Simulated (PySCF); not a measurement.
From one molecule to another.

First species: C6H10F2OSi.
Atom-mapped SMILES: `[F:1][CH:2]([F:3])[CH2:4][SiH2:5][O:6][C@:7]12[CH2:8][C@H:9]1[CH2:10]2` (hydrogens: H11 on C2; H12, H13 on C4; H14, H15 on Si5; H16, H17 on C8; H18 on C9; H19, H20 on C10)

Cartesian coordinates in Å at the GFN2-xTB level; atoms count from 1:
```
atom  x, y, z in Å
F1     3.4347   -1.7820   -0.3444
C2     3.4620   -0.4252   -0.4295
F3     4.6985   -0.0618    0.0056
C4     2.3740    0.1968    0.3954
Si5    0.7021   -0.5301   -0.1196
O6    -0.3221    0.4323    0.6916
C7    -1.6726    0.4185    0.7037
C8    -2.6540   -0.7030    0.7893
C9    -2.7310    0.2860   -0.3382
C10   -2.6514    1.5266    0.5074
H11    3.4054   -0.1693   -1.4973
H12    2.4154    1.2761    0.2607
H13    2.5809   -0.0116    1.4449
H14    0.5755   -1.9309    0.2778
H15    0.5055   -0.4151   -1.5699
H16   -3.4145   -0.6847    1.5627
H17   -2.2851   -1.6942    0.5582
H18   -2.7306    0.1504   -1.3963
H19   -2.2882    2.4305    0.0355
H20   -3.4096    1.7012    1.2633
```

Second species: C4H17NSi3.
Numbering: `[CH3:1][C@@H:2]([SiH3:3])[Si@@:4]([CH3:5])([NH2:6])[CH2:7][SiH3:8]` (hydrogens: H9, H10, H11 on C1; H12 on C2; H13, H14, H15 on Si3; H16, H17, H18 on C5; H19, H20 on N6; H21, H22 on C7; H23, H24, H25 on Si8)

Levels: PBE0/pcSseg-1 for dipole moment, HOMO energy, LUMO energy and HOMO–LUMO gap; GFN2-xTB for rotational constant A and rotational constant C. Geometries: GFN2-xTB. Each species is one conformer at its optimised geometry, gas phase, non-relativistic unless stated. Electronic properties by PySCF.

Dipoles, sizes and rotational constants follow the conformer. The torsions of the flexible species, by atom-mapped SMILES:
- `[F:1][CH:2]([F:3])[CH2:4][SiH2:5][O:6][C@:7]12[CH2:8][C@H:9]1[CH2:10]2`: F1–C2–C4–Si5 -55°, C2–C4–Si5–O6 -171°, C4–Si5–O6–C7 179°, Si5–O6–C7–C8 43°
- `[CH3:1][C@@H:2]([SiH3:3])[Si@@:4]([CH3:5])([NH2:6])[CH2:7][SiH3:8]`: C1–C2–Si4–C5 179°, C2–Si4–C7–Si8 53°, H–N6–Si4–C2 -71°, H–N6–Si4–C2 67°

| property | column X | column Y |
| --- | --- | --- |
| dipole moment | 2.14 D | 1.10 D |
| HOMO energy | -6.73 eV | -7.07 eV |
| LUMO energy | 0.43 eV | 0.55 eV |
| HOMO–LUMO gap | 7.16 eV | 7.62 eV |
| rotational constant A | 3.957 GHz | 1.432 GHz |
| rotational constant C | 0.394 GHz | 0.639 GHz |

(1) Which column belongs to which species?

(2) How does each property change from the first species to the second?

Results:

(1) Column X is the first species and column Y the second. The first has 20 atoms and 86 electrons, the second 25 and 90.

(2) dipole moment -1.04 D; HOMO energy -0.34 eV; LUMO energy +0.12 eV; HOMO–LUMO gap +0.46 eV; rotational constant A -2.525 GHz; rotational constant C +0.245 GHz.

On the first: In atomic units the dipole is 0.84 e·bohr (1 au = 2.5417 D).

On the second: A dipole of 1.10 D is allowed in C1, and pure rotational transitions are dipole-allowed. The dipole matches unit charges of opposite sign 0.23 Å apart (1 e·Å = 4.8032 D).

Timing: of two timed runs behind this (PBE0/pcSseg-1 NMR shielding; inputs of 20 to 25 atoms), the shorter took 53 s of wall time and the longer 1.8 min, on one thread of Arm Neoverse N1 or Arm Neoverse V2. The hosts were shared with other jobs, which can slow a run.
